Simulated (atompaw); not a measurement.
## Cutoff test, Cl, PAW (atompaw)

* Element: Cl
* Generator: atompaw 4.2.0.5
* Type: PAW
* Functional: PBE
* Relativity: scalar-relativistic
* Frozen core: [Ne]
* Valence charge: 7
* Reference configuration: 3s2 3p5
* Partial waves: 3s (bound): rc 1.30 bohr; 3s channel at 3.35 Ry: rc 1.30 bohr; 3p (bound): rc 1.30 bohr; 3p channel at -0.3 Ry: rc 1.30 bohr; 3d channel at 0.3 Ry: rc 1.10 bohr
* Local potential: bessel scheme, radius 1.05 bohr
* Core correction: smooth core density matched at 1.25 bohr
* Augmentation charge: sinc compensation charge, radius 1.15 bohr; PAW radius 1.30 bohr; waves and projectors: custom rrkj gramschmidtortho

The pseudo-atom Hamiltonian at the reference potential is diagonalised in spherical Bessel functions j_l(qr) that vanish at 20 bohr, with q² up to the cutoff. All-electron valence levels (Ry): 3s -1.5208, 3p -0.6317.

**Question.** How do the lowest levels (Ry) of each channel move with the cutoff, and are there ghosts?

**Answer.**

| cutoff (Ry) | s #1 | s #2 | p #1 | d #1 | d #2 | f #1 | Σ f·Δε (mRy) |
| --- | --- | --- | --- | --- | --- | --- | --- |
| 8 | -1.4875 | -0.0228 | -0.5587 | 0.0745 | 0.1670 | 0.1188 | 432.4 |
| 15 | -1.5089 | -0.0240 | -0.6271 | 0.0744 | 0.1658 | 0.1188 | 47.6 |
| 21 | -1.5193 | -0.0247 | -0.6307 | 0.0744 | 0.1651 | 0.1188 | 8.6 |
| 35 | -1.5205 | -0.0248 | -0.6315 | 0.0743 | 0.1643 | 0.1188 | 2.5 |
| 45 | -1.5208 | -0.0248 | -0.6317 | 0.0743 | 0.1640 | 0.1188 | 1.1 |
| 60 | -1.5209 | -0.0248 | -0.6318 | 0.0743 | 0.1638 | 0.1188 | 0.4 |
| 400 | -1.5209 | -0.0248 | -0.6318 | 0.0743 | 0.1638 | 0.1188 | 0.0 |

Result: no extra level below or beside the all-electron valence levels (s, p, d, f tested); 10 mRy is reached at 21 Ry and 1 mRy at 50 Ry.

The atompaw run behind this took 1.4 s on one thread (processor not recorded).
